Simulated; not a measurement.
All-electron atom: Cf+ in [Rn] 5f10 7s1 (the NIST ground configuration).

All-electron calculation, scalar-relativistic Kohn-Sham, LDA (Slater exchange, VWN5 correlation), spin-polarised, spherical densities, finite nucleus; open shells are filled with parallel spins first (spin-orbit coupling, left out, can overturn this in heavy ions); Fermi nuclear charge, rms radius 5.84 fm (estimated from 0.836 A^(1/3) + 0.57 fm); hard spherical wall at 6 bohr. Program: a radial shooting solver on a logarithmic mesh with Libxc functionals.

Energy parts (eV):
| part | energy |
|---|---|
| total | -895171.21 |
| kinetic | 1081677.47 |
| electron-nucleus | -2292719.87 |
| Hartree | 329862.38 |
| exchange-correlation | -13991.18 |

Orbitals (lengths in bohr, moments of r in powers of bohr; <r^-3> diverges for s and p1/2):
| orbital | occ. | eigenvalue (eV) | <r^4> | <r^-3> | <1/r> | <r> |
|---|---|---|---|---|---|---|
| 1s up | 1 | -135394.2 | 1.392e-07 | - | 137.9 | 0.01241 |
| 1s down | 1 | -135394.2 | 1.392e-07 | - | 137.9 | 0.01241 |
| 2s up | 1 | -25955.96 | 0.00001844 | - | 32.56 | 0.05202 |
| 2s down | 1 | -25955.92 | 0.00001844 | - | 32.56 | 0.05202 |
| 2p up | 3 | -21069.27 | 0.00001795 | 62400 | 26.20 | 0.04936 |
| 2p down | 3 | -21069.24 | 0.00001795 | 62400 | 26.20 | 0.04936 |
| 3s up | 1 | -6688.330 | 0.0006486 | - | 11.93 | 0.1344 |
| 3s down | 1 | -6687.833 | 0.0006486 | - | 11.93 | 0.1344 |
| 3p up | 3 | -5351.436 | 0.0008131 | 15520 | 10.16 | 0.1401 |
| 3p down | 3 | -5350.917 | 0.0008131 | 15520 | 10.16 | 0.1401 |
| 3d up | 5 | -4298.692 | 0.0006333 | 1622 | 9.354 | 0.1279 |
| 3d down | 5 | -4298.269 | 0.0006333 | 1622 | 9.354 | 0.1278 |
| 4s up | 1 | -1768.273 | 0.01270 | - | 5.228 | 0.2891 |
| 4s down | 1 | -1767.903 | 0.01269 | - | 5.227 | 0.2891 |
| 4p up | 3 | -1332.507 | 0.01823 | 4221 | 4.518 | 0.3142 |
| 4p down | 3 | -1332.161 | 0.01822 | 4220 | 4.518 | 0.3142 |
| 4d up | 5 | -932.0865 | 0.02246 | 407.1 | 4.078 | 0.3249 |
| 4d down | 5 | -931.7053 | 0.02244 | 407.1 | 4.079 | 0.3248 |
| 4f up | 7 | -521.7191 | 0.02340 | 93.37 | 3.741 | 0.3157 |
| 4f down | 7 | -521.1937 | 0.02335 | 93.38 | 3.741 | 0.3156 |
| 5s up | 1 | -408.1781 | 0.2106 | - | 2.411 | 0.5894 |
| 5s down | 1 | -406.6100 | 0.2096 | - | 2.415 | 0.5887 |
| 5p up | 3 | -269.0218 | 0.3555 | 1075 | 2.056 | 0.6672 |
| 5p down | 3 | -267.0864 | 0.3538 | 1080 | 2.060 | 0.6663 |
| 5d up | 5 | -133.4441 | 0.6960 | 86.37 | 1.721 | 0.7737 |
| 5d down | 5 | -131.2236 | 0.6945 | 86.79 | 1.725 | 0.7727 |
| 6s up | 1 | -63.3151 | 5.176 | - | 1.020 | 1.300 |
| 6s down | 1 | -61.3019 | 5.285 | - | 1.015 | 1.306 |
| 6p up | 3 | -31.1454 | 14.55 | 160.3 | 0.7830 | 1.652 |
| 6p down | 3 | -29.5838 | 14.99 | 156.2 | 0.7759 | 1.664 |
| 5f up | 7 | -11.2126 | 7.015 | 9.701 | 1.140 | 1.185 |
| 5f down | 3 | -9.0685 | 7.852 | 9.533 | 1.128 | 1.205 |
| 7s up | 1 | -8.9621 | 152.4 | - | 0.3883 | 3.160 |
| 7s down | 0 | -7.8541 | 156.2 | - | 0.3863 | 3.179 |
| 6d up | 0 | -6.3213 | 93.51 | 4.965 | 0.4641 | 2.661 |
| 6d down | 0 | -5.1975 | 96.45 | 4.802 | 0.4596 | 2.682 |
| 7p up | 0 | -2.5499 | 232.9 | 32.86 | 0.3491 | 3.564 |
| 7p down | 0 | -1.5127 | 238.9 | 32.21 | 0.3465 | 3.589 |
| 6f up | 0 | 6.3480 | 266.8 | 0.8459 | 0.3297 | 3.725 |
| 6f down | 0 | 7.3139 | 273.1 | 0.9008 | 0.3319 | 3.743 |

The highest occupied level is 7s up at -8.962 eV. The pressure on the wall is 2.23 GPa. The density falls to 0.001 e/bohr^3 at r = 4.32 bohr. Spin moment in Bohr magnetons: 5.

The run behind this took 0.33 s on one thread (processor not recorded).
